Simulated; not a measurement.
The input (input.yaml):

```yaml
crystal:
  periodic: [false, false, false]
  atoms:
    - { symbol: "N", position_ang: [0.4432, 0.7, 2.2782] }
    - { symbol: C, position_ang: [-0.0063, 0.5207, 1.0559] }
    - { symbol: O, position_ang: [-0.4588, -0.7628, 0.6866] }
    - { symbol: C, position_ang: [-0.5863, -1.1081, -0.6602] }
    - { symbol: Al, position_ang: [0.205, 0.2748, -1.7304] }
    - { symbol: S, position_ang: [0.0262, 1.876, -0.1567] }
    - { symbol: H, position_ang: [0.753, 1.6913, 2.5689] }
    - { symbol: H, position_ang: [-1.712, -1.1171, -0.8696] }
    - { symbol: H, position_ang: [-0.2076, -2.0941, -0.8253] }
    - { symbol: H, position_ang: [1.6267, -0.0319, -2.3445] }
basis:
  gaussian: { orbitals: STO-3G }
hamiltonian:
  xc: r2scan
relax:
  f_tol: 0.02
  max_steps: 40
scf:
  lower_state_search: "off"
```

Launched with:

```bash
$ dft run input.yaml --threads 1 --pin off --max-ram 2048MiB --backend cpu --events-out ev --progress --plain --runs-dir out
```

Hardware: 1 thread of Intel(R) Xeon(R) Platinum 8488C (Sapphire Rapids) (shared host).

Roughly how long does this run take, and how much memory?

28 s, with a peak of 0.19 GiB, for 10 ionic steps.
